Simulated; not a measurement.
Species: the neon ion Ne+. Configuration: [He] 2s2 2p5. All-electron calculation, scalar-relativistic Kohn-Sham, MS2 meta-GGA, spin-unpolarised, spherical densities, finite nucleus; meta-GGA in the generalised Kohn-Sham scheme; Fermi nuclear charge, rms radius 3.0055 fm. Program: a radial shooting solver on a logarithmic mesh with Libxc functionals.

Normalised radial functions P(r) = r R(r), r in bohr:

r             1s       2s
0.006853  0.3922   0.0959
0.009287  0.5184   0.1267
0.01269   0.6839   0.1671
0.01733   0.8913   0.2174
0.02368   1.1421   0.2778
0.03209   1.4225   0.3441
0.04384   1.7282   0.4134
0.0599    2.0133   0.4710
0.08118   2.2125   0.4946
0.1109    2.2611   0.4546
0.1515    2.0861   0.3153
0.207     1.6767   0.0533
0.2805    1.1350  -0.3090
0.3832    0.5976  -0.7156
0.5236    0.2269  -1.0274
0.7096    0.0601  -1.1102
0.9694    0.0089  -0.9357
1.324     0.0006  -0.6013
1.809     0.0000  -0.2794
2.452     0.0000  -0.0906
3.35      0.0000  -0.0171

1s: eigenvalue -858.60 eV, 0 radial nodes, <r> = 0.158 bohr, 90 % of the charge inside 0.282 bohr. 2s: eigenvalue -57.862 eV, 1 radial node at r = 0.218 bohr, <r> = 0.858 bohr, 90 % of the charge inside 1.36 bohr.

Run time: the run behind this took 0.08 s of wall time on one thread (processor not recorded).
